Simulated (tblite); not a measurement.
C₅H₁₅PSi₂.
SMILES with atom numbers: `[CH3:1][CH2:2][C@@H:3]1[CH2:4][SiH2:5][PH:6][Si@@H:7]1[CH3:8]` (hydrogens: H9, H10, H11 on C1; H12, H13 on C2; H14 on C3; H15, H16 on C4; H17, H18 on Si5; H19 on P6; H20 on Si7; H21, H22, H23 on C8)

Cartesian coordinates in Å at the GFN2-xTB level; atoms count from 1:
```xyz
23
C5H15PSi2 angstrom
C      2.3221    0.7935    1.2382
C      1.7868    0.0572    0.0185
C      0.4326   -0.6039    0.2766
C      0.0188   -1.4796   -0.9100
Si    -1.7374   -2.1966   -0.6598
P     -2.8589   -0.5716    0.4006
Si    -0.9814    0.6404    0.6863
C     -0.9178    2.1685   -0.4505
H      2.4187    0.1125    2.0808
H      1.6515    1.5991    1.5264
H      3.3018    1.2170    1.0274
H      1.6991    0.7549   -0.8178
H      2.5092   -0.7118   -0.2734
H      0.5432   -1.2594    1.1487
H      0.7475   -2.2796   -1.0539
H      0.0412   -0.8767   -1.8220
H     -1.7001   -3.3631    0.2275
H     -2.3451   -2.5564   -1.9430
H     -3.2664    0.0789   -0.7453
H     -0.9409    1.0524    2.0984
H     -1.7840    2.8005   -0.2814
H     -0.9153    1.8869   -1.5003
H     -0.0302    2.7638   -0.2618
```

Computed with GFN2-xTB (tblite): harmonic, unscaled wavenumbers at the GFN2-xTB geometry, gas phase. The method is semi-empirical: single wavenumbers can be off by several per cent or more. Modes of hydrogen on phosphorus and silicon can be 10 to 20 % off. One conformer, not necessarily the lowest.

Harmonic wavenumbers (cm⁻¹): 39.2, 84.3, 116.1, 123.8, 140.1, 146.6, 187.7, 232.0, 239.6, 320.1, 371.3, 407.8, 441.2, 460.1, 478.4, 534.7, 580.3, 601.1, 613.5, 647.9, 677.9, 711.4, 752.7, 759.0, 770.2, 793.8, 814.8, 820.4, 850.4, 949.1, 1042.9, 1065.5, 1081.3, 1115.0, 1120.9, 1226.9, 1240.5, 1293.1, 1308.8, 1351.2, 1359.6, 1416.2, 1476.0, 1480.1, 1487.5, 1502.7, 1503.4, 1507.6, 2181.3, 2226.2, 2231.2, 2333.8, 2907.4, 2940.2, 2946.1, 2968.8, 2972.2, 3026.5, 3029.5, 3033.8, 3042.1, 3044.4, 3045.2.

A = 1646, B = 877.3, C = 666.9 MHz; mass 162.045 u (most abundant isotopes); point group C1, symmetry number 1.

Problem. Zero-point energy?

Solution. ½Σν̃ = 40087 cm⁻¹ = 114.61 kcal/mol.

Problem. Entropy at 400 K, 1 bar (ideal gas, RRHO, classical rotation)?

Solution. Translation 42.64, rotation 31.07, vibration 51.16: S = 124.9 cal/(mol K).

Problem. And Cp and H(400 K) − H(0)?

Solution. Cp = 60.59 cal/(mol K), of which vibrations give 52.64 (their classical limit is 63 R = 125.2); H(400 K) − H(0) = 13.98 kcal/mol without the zero-point energy, 10.80 from vibrations.

Problem. What must be added to the electronic energy to get the Gibbs energy at 400 K and 1 bar?

Solution. ZPE + [H(400 K) − H(0)] − T·S = 114.61 + 13.98 − 49.95 = 78.64 kcal/mol.

Problem. How do the functions run with temperature in this model?

Solution. 
```
T (K)  S (cal/(mol K))  Cp (cal/(mol K))  H − H(0) (kcal/mol)  G − H(0) (kcal/mol)  ln q(vib)
  100             73.0              21.8                 1.42                -5.88       2.02
  200             92.2              35.4                 4.28               -14.17       5.33
  300            109.2              48.8                 8.50               -24.25       8.74
  500            139.5              70.4                20.55               -49.19      15.52
  800            177.5              91.2                45.06               -96.94      25.11
 1000            198.9             100.5                64.28              -134.62      30.99
```

q(vib) and H(0) count from the zero-point level.

Problem. Blend soft modes into free rotors: weight 1/[1 + (100 cm⁻¹/ν̃)⁴] for the oscillator and the rest for a rotor with moment μB/(μ + B), μ = h/(8π²ν), B = 10⁻⁴⁴ kg m². What vibrational entropy results?

Solution. 48.01 cal/(mol K) in place of 51.16, which changes −T·S at 400 K by +1.26 kcal/mol.

Hindered rotation and anharmonicity are outside this model. Other conformers, if any are populated, would add a mixing term that is left out. The structure is chiral; the term R ln 2 for an equal mix with its mirror image is left out.

Time: 2.4 s. Hardware: Arm Neoverse N1, one thread, on a shared host. The figure is for the frequency step alone.
